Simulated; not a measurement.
Harmonic frequencies (cm⁻¹) at PBE0-D4/def2-TZVP from the program: 53, 98, 158, 219, 262, 449, 494, 693, 704, 749, 753, 755, 831, 938, 950, 968, 993, 1910, 1929, 1958, 2236, 2262, 2294, 3893.

Task: Which molecule is it?
A. `C[B-]([SH2+])(Cl)Cl`
B. `[OH][Al-]([OH])([OH])[SH2+]`
C. `CC#[N+][GaH3-]`
D. `[SiH3][OH+][GaH3-]`

Result: D.

Wall-clock times of runs on species here: PBE0-D4/def2-TZVP vibrational analysis (4 runs), 1.8 to 4.9 min each. They ran on 2 to 4 threads of AMD EPYC 7R13 or Arm Neoverse V1 (where recorded). Some shared hosts; development build.
